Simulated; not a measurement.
Consider the formal exchange of groups at the Se–Si bond: `C[Se][Si](F)(F)F` + silanol → `C[Se][SiH2]O` + `F[SiH](F)F`.

Gas-phase electronic energies from the program, PBE0-D4/def2-TZVP geometries. CBS: MP2 limit from def2 TZ/QZ plus the TZ coupled-cluster correction, frozen cores. DFT in def2-TZVPP. B3LYP here is the variant with VWN-RPA as its local correlation; programs differ in this. For Se outer-core shells are correlated without core-valence functions, which leaves a few kJ/mol of doubt a bond. Scalar relativity is left out up to krypton. Each species was taken in one conformer, which may not be the lowest.

```json
{"level": "PBE-D4", "ΔE (kJ/mol)": "-9.8", "difference from CCSD(T)/CBS": "3.2"}
{"level": "r2SCAN-D4", "ΔE (kJ/mol)": "-9.4", "difference from CCSD(T)/CBS": "3.6"}
{"level": "PBE0-D4", "ΔE (kJ/mol)": "-10.2", "difference from CCSD(T)/CBS": "2.8"}
{"level": "B3LYP-D4", "ΔE (kJ/mol)": "-9.2", "difference from CCSD(T)/CBS": "3.8"}
{"level": "ωB97X-V", "ΔE (kJ/mol)": "-9.0", "difference from CCSD(T)/CBS": "4.0"}
{"level": "ωB97M-V", "ΔE (kJ/mol)": "-9.5", "difference from CCSD(T)/CBS": "3.5"}
{"level": "B2PLYP", "ΔE (kJ/mol)": "-12.3", "difference from CCSD(T)/CBS": "0.7"}
{"level": "PBE", "ΔE (kJ/mol)": "-10.9", "difference from CCSD(T)/CBS": "2.1"}
{"level": "r2SCAN", "ΔE (kJ/mol)": "-9.6", "difference from CCSD(T)/CBS": "3.4"}
{"level": "PBE0", "ΔE (kJ/mol)": "-11.1", "difference from CCSD(T)/CBS": "1.9"}
{"level": "B3LYP", "ΔE (kJ/mol)": "-11.0", "difference from CCSD(T)/CBS": "2.0"}
{"level": "HF/def2-TZVPP", "ΔE (kJ/mol)": "-11.7", "difference from CCSD(T)/CBS": "1.3"}
{"level": "MP2/def2-TZVPP", "ΔE (kJ/mol)": "-14.8", "difference from CCSD(T)/CBS": "-1.8"}
{"level": "SCS-MP2/def2-TZVPP", "ΔE (kJ/mol)": "-13.7", "difference from CCSD(T)/CBS": "-0.7"}
{"level": "CCSD/def2-TZVPP", "ΔE (kJ/mol)": "-12.5", "difference from CCSD(T)/CBS": "0.5"}
{"level": "CCSD(T)/def2-TZVPP", "ΔE (kJ/mol)": "-12.6", "difference from CCSD(T)/CBS": "0.4"}
{"level": "HF/def2-QZVPP", "ΔE (kJ/mol)": "-12.0", "difference from CCSD(T)/CBS": "1.0"}
{"level": "MP2/def2-QZVPP", "ΔE (kJ/mol)": "-15.2", "difference from CCSD(T)/CBS": "-2.2"}
{"level": "SCS-MP2/def2-QZVPP", "ΔE (kJ/mol)": "-14.1", "difference from CCSD(T)/CBS": "-1.1"}
{"level": "HF/CBS(def2)", "ΔE (kJ/mol)": "-12.0", "difference from CCSD(T)/CBS": "1.0"}
{"level": "MP2/CBS(def2)", "ΔE (kJ/mol)": "-15.3", "difference from CCSD(T)/CBS": "-2.3"}
{"level": "CCSD/CBS(def2)", "ΔE (kJ/mol)": "-12.9", "difference from CCSD(T)/CBS": "0.1"}
{"level": "CCSD(T)/CBS", "ΔE (kJ/mol)": "-13.0", "difference from CCSD(T)/CBS": "0"}
```

Largest T1 diagnostic among the species: 0.012.

CCSD(T)/CBS has its own doubt, a few kJ/mol and more with outer-core shells, so smaller differences from it don't rank the levels.

Wall times of runs on species here (5 to 10 atoms): PBE-D4/def2-TZVPP single point (4 runs), 1.1 to 2.2 s each; B3LYP-D4/def2-TZVPP single point (4 runs), 1.2 to 4.9 s each; B97M-V/def2-TZVPP single point (3 runs), 3.5 to 8 s each; wB97M-V/def2-TZVPP single point (4 runs), 3.9 to 12 s each; PBE0-D4/def2-TZVP relaxation (4 runs), 6 to 55 s each; CCSD(T)/def2-TZVPP single point (4 runs), 5.5 s to 6.2 min each. They ran on 2 to 4 threads of Arm Neoverse V2 (where recorded). Some hosts were shared, so the times are rough. The program was a development build.
